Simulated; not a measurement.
**Ligand exchange: C2H9FSi2 + C4H9F → CH6F2Si2 + C5H12**

Gas-phase species: C2H9FSi2 `C[SiH](C)[SiH2]F`, singlet; C4H9F `CCCCF`, singlet; CH6F2Si2 `C[SiH](F)[SiH2]F`, singlet; C5H12 (pentane) `CCCCC`, singlet. The partners trade CH3 for F: Si–CH3 and C–F bonds give way to Si–F and C–CH3.

Shapes, held fixed at every level: PBE0-D4/def2-TZVP. Flexible molecules stand in one conformer, not always the lowest. Programs: an electronic-structure code. Electronic energies: no zero-point or thermal term.

```json
{"level": "r2SCAN-D4/def2-TZVPP", "kind": "meta-GGA", "ΔE (kJ/mol)": "-154.3", "less CCSD(T)/CBS estimate": "+9.7"}
{"level": "B3LYP-D4/def2-TZVPP", "kind": "global hybrid", "ΔE (kJ/mol)": "-155.6", "less CCSD(T)/CBS estimate": "+8.4"}
{"level": "wB97M-V/def2-TZVPP", "kind": "range-separated hybrid", "ΔE (kJ/mol)": "-155.8", "less CCSD(T)/CBS estimate": "+8.2"}
{"level": "wB97X-V/def2-TZVPP", "kind": "range-separated hybrid", "ΔE (kJ/mol)": "-154.6", "less CCSD(T)/CBS estimate": "+9.4"}
{"level": "MP2/def2-TZVPP", "kind": "perturbation theory", "ΔE (kJ/mol)": "-168.2", "less CCSD(T)/CBS estimate": "-4.2"}
{"level": "CCSD(T)/def2-TZVPP", "kind": "coupled cluster or CI", "ΔE (kJ/mol)": "-160.2", "less CCSD(T)/CBS estimate": "+3.8"}
{"level": "CCSD(T)/CBS estimate", "kind": "coupled cluster or CI", "ΔE (kJ/mol)": "-164.0", "less CCSD(T)/CBS estimate": "0.0"}
```

The highest level, CCSD(T)/CBS estimate, gives ΔE = -164.0 kJ/mol; the levels span -168.2 to -154.3. The column of differences is taken from that level and isn't an error. No measured value is set beside it here. The CBS estimate extrapolates MP2 from def2-TZVPP and def2-QZVPP and adds CCSD(T) − MP2 in the triple-zeta set, cores frozen.

Cost: 26 timed runs behind this (inputs of 11 to 17 atoms) took 2.5 s to 24 min of wall time each (median 12 s), on 2 to 4 threads of various AMD EPYC, Arm Neoverse and Intel Xeon processors, plus one NVIDIA H100 GPU for 6 of the runs. The hosts and some GPUs were shared, and the program was a development build.
